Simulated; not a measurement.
Program: an electronic-structure code.

Input:

```yaml
crystal:
  periodic: [false, false, false]
  atoms:
    - { symbol: Si, position_ang: [-1.7263, -0.0241, -0.1436] }
    - { symbol: "N", position_ang: [-0.0616, 0.0438, 1.1671] }
    - { symbol: H, position_ang: [-1.9912, -1.3259, -0.7225] }
    - { symbol: H, position_ang: [-2.6417, 0.0191, 1.0229] }
    - { symbol: Cl, position_ang: [-2.1533, 1.7824, -0.9242] }
    - { symbol: H, position_ang: [0.8999, -0.1258, -1.252] }
    - { symbol: F, position_ang: [-0.2771, -0.137, -1.5201] }
    - { symbol: H, position_ang: [1.1114, -0.0145, 0.5162] }
    - { symbol: "N", position_ang: [1.9922, -0.1041, -0.488] }
    - { symbol: H, position_ang: [-0.1354, -0.7453, 1.7918] }
    - { symbol: H, position_ang: [-0.118, 0.8907, 1.7143] }
    - { symbol: H, position_ang: [2.5224, -0.9588, -0.5244] }
    - { symbol: H, position_ang: [2.5786, 0.6995, -0.6374] }
magnetization:
  spin_polarized: true
  initial_magnetization: 1
basis:
  gaussian: { orbitals: STO-3G }
hamiltonian:
  xc: r2scan
  dispersion: d4
md:
  timestep: 0.5
  n_steps: 25
  ensemble: nve
  temperature: 300.0
  initial_velocities: maxwell_boltzmann
  seed: 154444
```

Command:

```bash
$ dft run input.yaml --threads 1 --pin off --max-ram 2048MiB --backend cpu --events-out ev --progress --plain --runs-dir out
```

Task: What happens when this is run?

Result: The input was rejected before any iteration.

```
Error: a molecule whose nuclei and cores have a total charge of 62 cannot have a net charge of 0 together with 1 unpaired electrons
```

Time and hardware: the r2SCAN-D4/STO-3G dynamics run behind this (13 atoms in its input) lasted 0.03 s of wall time on one thread of Arm Neoverse V1. The host was shared with other jobs. The program was a development build.
